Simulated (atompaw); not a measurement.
# Building the PAW (atompaw) potential for platinum (LDA (PW92), scalar-relativistic).

```json
{
 "Element": "Pt (Z = 78)",
 "Generator": "atompaw 4.2.0.5",
 "Type": "PAW",
 "Functional": "LDA (PW92)",
 "Relativity": "scalar-relativistic",
 "Frozen core": "[Xe] 4f14",
 "Valence charge": "10",
 "Reference configuration": "5d9 6s1 6p0",
 "Partial waves": "6s (bound): rc 3.00 bohr; 6s channel at -0.1 Ry: rc 3.00 bohr; 6p (bound, empty): rc 3.00 bohr; 6p channel at 1.1 Ry: rc 3.00 bohr; 5d (bound): rc 1.45 bohr; 5d channel at 0.2 Ry: rc 1.45 bohr",
 "Local potential": "bessel scheme, radius 2.70 bohr",
 "Core correction": "smooth core density matched at 1.55 bohr",
 "Augmentation charge": "sinc compensation charge, radius 2.70 bohr; PAW radius 3.00 bohr; waves and projectors: custom rrkj vanderbiltortho"
}
```

All-electron outer shells of the reference configuration (LDA (PW92), scalar-relativistic, ld1.x):

| shell | level (eV) | outermost node (bohr) | outermost maximum (bohr) |
| --- | --- | --- | --- |
| 4f | -70.50 | – | 0.38 |
| 5p | -56.29 | 0.53 | 0.98 |
| 5d | -6.38 | 0.57 | 1.26 |
| 6s | -5.96 | 1.14 | 2.38 |
| 6p | -0.96 | 1.36 | 3.55 |

**Question.** Does the generator finish with these settings?

**Answer.** Yes, a potential is produced.

**Question.** Estimate the cutoffs (Ry, on a coarse ladder) from which the occupation-weighted sum of valence levels, in a spherical-Bessel basis at the reference potential, stays within 10 and 1 mRy of its value at 400 Ry.

**Answer.** 50 Ry and 90 Ry.

**Question.** Does the potential have ghost states?

**Answer.** No extra level below or beside the all-electron valence levels (s, p, d, f tested).

**Question.** Is the overlap operator S = 1 + Σ q|β⟩⟨β| positive definite (Bessel basis up to 400 Ry)?

**Answer.** Yes: its lowest eigenvalue is 0.37 (s channel).

**Question.** Which valence shell sets the plane-wave cutoff?

**Answer.** 5d: its level needs 50 Ry to come within 1 mRy, against 6 Ry for 6s.

The atompaw run behind this needed 24 s of wall time on one thread (processor not recorded).
